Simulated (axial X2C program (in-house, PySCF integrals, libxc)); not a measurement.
**Low determinants of Es⁺**

Calculated with an axial X2C code built on PySCF integrals, basis dyall-v3z (cores contracted in-house), spin-free (one-electron X2C) and two-component (2c, atomic mean-field Coulomb and Gaunt terms). Energies in eV from the lowest row of each column (rows without correlated energies are left out; n/a marks j-coupled starts, which PBE0 does not hold); electrons by l are Mulliken totals of the Hartree–Fock solution, and PBE0 can relax to another configuration under the same block occupation. Coupled cluster uses truncated natural virtuals with an MP2 remainder. Frozen shells in the correlated columns: 5 s, 4 p, 3 d, 1 f.

The low spin-free determinants:

```json
{"electrons by l": "s13 p30 d30 f25", "M_S, M_L": "2, 5", "HF": "0.00", "MP2": "0.00", "PBE0": "0.02"}
{"electrons by l": "s13 p30 d30 f25", "M_S, M_L": "2, 6", "HF": "0.05", "MP2": "0.02", "PBE0": "0.24"}
{"electrons by l": "s13 p30 d30 f25", "M_S, M_L": "1, 5", "HF": "0.10", "MP2": "0.13", "PBE0": "0.18"}
{"electrons by l": "s13 p30 d30 f25", "M_S, M_L": "1, 6", "HF": "0.15", "MP2": "0.16", "PBE0": "0.40"}
{"electrons by l": "s13 p30 d30 f25", "M_S, M_L": "2, 3", "HF": "0.37", "MP2": "0.28", "PBE0": "0.00"}
{"electrons by l": "s13 p30 d30 f25", "M_S, M_L": "1, 3", "HF": "0.47", "MP2": "0.42", "PBE0": "0.16"}
{"electrons by l": "s13 p30 d30 f25", "M_S, M_L": "2, 0", "HF": "0.93", "MP2": "0.69", "PBE0": "0.23"}
{"electrons by l": "s13 p30 d30 f25", "M_S, M_L": "1, 0", "HF": "1.02", "MP2": "0.82", "PBE0": "0.40"}
```

And the two-component ones:

```tsv
electrons by l	2M_J	HF	MP2	PBE0
s13 p30 d30 f25	16	0.00	0.00	0.09
s13 p30 d30 f25	14	0.05	0.07	0.00
s13 p30 d30 f25	14	0.09	0.13	0.25
s13 p30 d30 f25	12	0.14	0.19	0.16
s13 p30 d30 f25	10	0.54	0.45	0.23
s13 p30 d30 f25	8	0.62	0.56	0.36
s13 p30 d30 f25	4	1.18	0.95	0.82
s13 p30 d30 f25	8	1.21	0.98	0.86
```

Tabulated ground level (NIST Atomic Spectra Database): J = 8; in such heavy atoms levels mix terms and configurations.

Single determinants need not be terms or J levels, so several rows can belong to one term; PBE0 has no current term and treats spin collinearly, and Hartree–Fock breaks spherical symmetry, which spreads rows that should be degenerate. The search is wide but not exhaustive and can miss a configuration; gaps between s and d configurations can be off by some tenths of an eV with this basis and core.

The run took 2.9 min on 1 thread of Arm Neoverse V2 (shared host).
